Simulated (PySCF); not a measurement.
**Spin states and ions at one geometry of [RaCl3]−**

PySCF 2.14.0, RKS PBE, Ra CRENBL with ECP78, Cl def2-SVP; non-relativistic Hamiltonian with scalar-relativistic core potentials where named; density fitting; no spin-orbit coupling; singlets restricted, open shells unrestricted. The geometry is relaxed for charge -1, singlet, vacuum:

```xyz
4

Ra    0.0000    0.0000    0.0000
Cl    2.9326    0.0000    0.0000
Cl   -1.4663    2.5397    0.0000
Cl   -1.4663   -2.5397    0.0000
```

Energies count from the relaxed state; an electron taken off or put on is at rest in vacuum. Charges and spins are Mulliken's.

```tsv
state	energy (eV)	spin squared	charge on Ra1 (e)	spin on Ra1 (e)	dipole about the centre of mass (D)
charge -1, singlet, vacuum	0.00	0.00	0.61	0.00	0.00
charge 0, doublet, vacuum	4.62	0.75	0.94	-0.04	0.00
```

Q: What does the state charge -1, triplet, vacuum give?

A: energy (eV) 3.94, spin squared 2.00, charge on Ra1 (e) 0.01, spin on Ra1 (e) 0.97, dipole about the centre of mass (D) 0.00.

With an electron taken off (doublet) the charges change, summed by element, by Ra +0.33 e, Cl +0.67 e. The vertical ionisation energy is 4.62 eV, against −ε(HOMO) = 2.18 eV of the relaxed state. The level lies 2.4 eV too high, as is usual for semilocal functionals and global hybrids, which keep a self-interaction error.

Open shells may have lower solutions than those found. Hard to converge, so the more doubtful: charge -1, triplet, vacuum; charge 0, doublet, vacuum.

No frequency check is given that shows the relaxed geometry to be a minimum.

Cost: 4 timed runs behind this (inputs of 4 atoms) took 5.7 to 34 s of wall time each, on 2 threads of Arm Neoverse V1. The hosts were shared, so the times are rough.
